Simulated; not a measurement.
Reaction (formal exchange of groups at the Si–O bond): `F[SiH2]O[SiH2][SiH3]` + `OC1BC1` → `OC1([SiH2]F)BC1` + `O[SiH2][SiH3]`

Calculated with an electronic-structure code (gas phase, PBE0-D4/def2-TZVP geometries, no zero-point term in ΔE). CCSD(T)/CBS is the MP2 limit (def2-TZVPP, def2-QZVPP) plus CCSD(T) − MP2 in def2-TZVPP, frozen cores. DFT in def2-TZVPP. B3LYP here is the variant with VWN-RPA as its local correlation; programs differ in this. Each species was taken in one conformer, which may not be the lowest.

| level | ΔE (kJ/mol) | difference from CCSD(T)/CBS |
| --- | --- | --- |
| PBE-D4 | 101.4 | -17.9 |
| r2SCAN-D4 | 114.6 | -4.7 |
| B3LYP-D4 | 120.5 | 1.2 |
| ωB97M-V | 117.1 | -2.2 |
| B2PLYP | 122.4 | 3.1 |
| SCS-MP2/def2-TZVPP | 124.4 | 5.1 |
| CCSD(T)/def2-TZVPP | 119.7 | 0.4 |
| SCS-MP2/def2-QZVPP | 124.9 | 5.6 |
| HF/CBS(def2) | 149.8 | 30.5 |
| MP2/CBS(def2) | 119.3 | 0.0 |
| CCSD(T)/CBS | 119.3 | 0 |

Largest T1 diagnostic among the species: 0.013.

In def2-TZVPP, CCSD(T) changes the Hartree–Fock value by −27.4 kJ/mol (the triples alone add −4.8 kJ/mol) and MP2 changes it by −27.5 kJ/mol. From PBE to PBE0 (25 % exact exchange), in def2-TZVPP and without D4, ΔE moves by +9.5 kJ/mol.

CCSD(T)/CBS has its own doubt, a few kJ/mol and more with outer-core shells, so smaller differences from it don't rank the levels.

Wall times of runs on species here (9 to 12 atoms): PBE-D4/def2-TZVPP single point (4 runs), 1.7 to 3.5 s each on 2 to 4 threads; PBE0-D4/def2-TZVP vibrational analysis (2 runs), 80 s to 1.7 min each on 2 threads. They ran on various AMD EPYC, Arm Neoverse and Intel Xeon processors. The hosts were shared, so the times are rough. The program was a development build.
